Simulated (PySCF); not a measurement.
Species: [Sn(CN)6]2-, C₆N₆Sn (charge -2).
Bonds: Sn1–C2, Sn1–C4, Sn1–C6, Sn1–C8, Sn1–C10, Sn1–C12, C2–N3, C4–N5, C6–N7, C8–N9, C10–N11, C12–N13.
The ion is multiply charged and has no counter-ions or solvent; whether it holds all its electrons wasn't checked.

Method: PBE0-D3(BJ)/def2-SVP geometry optimisation, gas phase, def2 core potentials past Kr (PySCF); density fitting, grid level 1; the optimiser is geomeTRIC in internal coordinates, started from a GFN2-xTB structure with every atom displaced at random (about 0.03 Å).

Step 2: E = -20962.1366 eV
```
atom  x, y, z in Å  |  force x, y, z in eV/Å
Sn1     0.0389   -0.0166    0.0124   -0.101   0.321  -0.087
C2     -0.1122    0.0016    2.2546    0.271  -0.079   0.283
N3     -0.1897   -0.0041    3.4190   -0.005   0.020  -0.333
C4      0.1085    0.0287   -2.2313   -0.270  -0.134   0.137
N5      0.0572    0.0093   -3.3933    0.088   0.044  -0.138
C6      2.2869   -0.0065   -0.0612   -0.432  -0.027   0.325
N7      3.4472   -0.0498   -0.0922    0.343   0.024  -0.051
C8     -2.2075    0.0179    0.0123    0.478  -0.180  -0.106
N9     -3.3667    0.0019    0.0661   -0.473   0.039  -0.009
C10    -0.0271    2.2366    0.0259    0.157   0.188  -0.001
N11    -0.0502    3.4030    0.0255   -0.018  -0.247   0.006
C12     0.0481   -2.2546    0.0091   -0.102  -0.275  -0.065
N13    -0.0028   -3.4196   -0.0247    0.065   0.306   0.039
```

Step 3: E = -20962.1802 eV
```
atom  x, y, z in Å  |  force x, y, z in eV/Å
Sn1     0.0225   -0.0114    0.0023   -0.005   0.239  -0.012
C2     -0.0349   -0.0021    2.2444    0.039  -0.058   0.145
N3     -0.0652   -0.0102    3.4095    0.001   0.016  -0.151
C4      0.0461    0.0220   -2.2384   -0.092  -0.104   0.007
N5     -0.0179    0.0026   -3.4006    0.065   0.038  -0.029
C6      2.2661    0.0163    0.0198   -0.043  -0.092   0.057
N7      3.4298   -0.0123    0.0326    0.022   0.039  -0.011
C8     -2.2197   -0.0049   -0.0398   -0.018  -0.091   0.073
N9     -3.3835   -0.0298   -0.0129    0.004   0.031  -0.042
C10    -0.0023    2.2350    0.0184    0.041   0.101  -0.013
N11    -0.0065    3.4003    0.0202   -0.009  -0.095   0.006
C12     0.0227   -2.2468   -0.0016   -0.055  -0.167  -0.060
N13    -0.0265   -3.4107   -0.0315    0.048   0.143   0.030
```

Step 4: E = -20962.1859 eV
```
atom  x, y, z in Å  |  force x, y, z in eV/Å
Sn1     0.0135   -0.0003   -0.0002    0.020   0.096   0.001
C2     -0.0213   -0.0082    2.2415   -0.008  -0.014   0.055
N3     -0.0397   -0.0210    3.4060    0.003   0.008  -0.049
C4      0.0314    0.0189   -2.2418   -0.053  -0.059  -0.005
N5     -0.0180    0.0026   -3.4050    0.048   0.026  -0.004
C6      2.2559    0.0068    0.0349    0.017  -0.037  -0.002
N7      3.4198   -0.0216    0.0545   -0.016   0.027  -0.002
C8     -2.2284   -0.0078   -0.0405   -0.015  -0.044   0.072
N9     -3.3925   -0.0314   -0.0245    0.011   0.020  -0.034
C10    -0.0010    2.2440    0.0128    0.020   0.011  -0.007
N11    -0.0023    3.4085    0.0145   -0.005  -0.014   0.004
C12     0.0231   -2.2394   -0.0038   -0.059  -0.072  -0.051
N13    -0.0099   -3.4033   -0.0263    0.036   0.052   0.021
```

**Question.** Estimate the geometry and energy of step 5. (The exact step hangs on the optimiser's Hessian estimate; all steps are aligned on step 4, rigid shifts and turns removed.)

**Answer.** E = -20962.1878 eV, largest force 0.071 eV/Å
```
atom  x, y, z in Å  |  force x, y, z in eV/Å
Sn1     0.0032    0.0056   -0.0013    0.050  -0.048   0.014
C2     -0.0259   -0.0039    2.2408   -0.005  -0.015  -0.028
N3     -0.0408   -0.0127    3.4047    0.000   0.005   0.034
C4      0.0248    0.0042   -2.2436   -0.038   0.012  -0.006
N5      0.0033   -0.0082   -3.4077    0.027   0.008   0.009
C6      2.2455    0.0162    0.0311    0.028  -0.047  -0.009
N7      3.4099    0.0044    0.0471   -0.018   0.018   0.001
C8     -2.2383   -0.0240   -0.0278   -0.012   0.041   0.026
N9     -3.4024   -0.0473   -0.0220    0.014   0.003  -0.016
C10     0.0205    2.2457    0.0202   -0.058  -0.023  -0.034
N11     0.0324    3.4095    0.0284    0.005   0.037   0.006
C12     0.0081   -2.2388   -0.0154   -0.010   0.031  -0.002
N13    -0.0096   -3.4027   -0.0324    0.016  -0.022   0.007
```

The energy changes by -0.0019 eV. The first-order estimate −F·Δx gives -0.0056 eV and the mean of the old and new forces, exact on a quadratic surface, -0.0019 eV. The step makes an angle of 70° with the force vector and moves no atom by more than 0.037 Å.

What follows is the cost of the whole optimisation. On one thread, Arm Neoverse V2 (aarch64), no GPU, shared host, this took 3.7 min and 0.90 GiB of memory at its peak.
